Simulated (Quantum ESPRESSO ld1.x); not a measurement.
Results of a calculation; reference values are marked as such.
Task: Fr+, 86 electrons, occupied as [Rn]. Level of theory: scalar-relativistic Kohn-Sham, PBE, spin-unpolarised, spherical densities, point nucleus (ld1.x of Quantum ESPRESSO 7.5). Some entries of the table are withheld. Estimate them.

orbital  occ.  eigenvalue (hartree)  <r^2> (bohr^2)
1s          2              -3727.32       0.0003051
2s          2              -682.018        0.004594
2p          6              -576.257        0.004006
3s          2              -168.381         0.02945
3p          6              -138.588         0.03102
3d         10                   (1)         0.02575
4s          2              -40.8869          0.1382
4p          6              -31.1405             (2)
4d         10              -20.6048             (3)
4f         14              -9.16854          0.1863
5s          2              -8.34564          0.6283
5p          6              -5.47022          0.8069
5d         10              -2.31235           1.221
6s          2              -1.23991           3.472
6p          6              -0.63997           5.659
7s          0              -0.21842           24.17
6d          0              -0.14927           20.22
7p          0              -0.12263           44.63
5f          0              -0.03397           249.4

Result: 
(1) 3d eigenvalue (hartree): -110.581
(2) 4p <r^2> (bohr^2): 0.1597
(3) 4d <r^2> (bohr^2): 0.1764

Time and hardware: the run behind this took 0.91 s of wall time on one thread (processor not recorded).
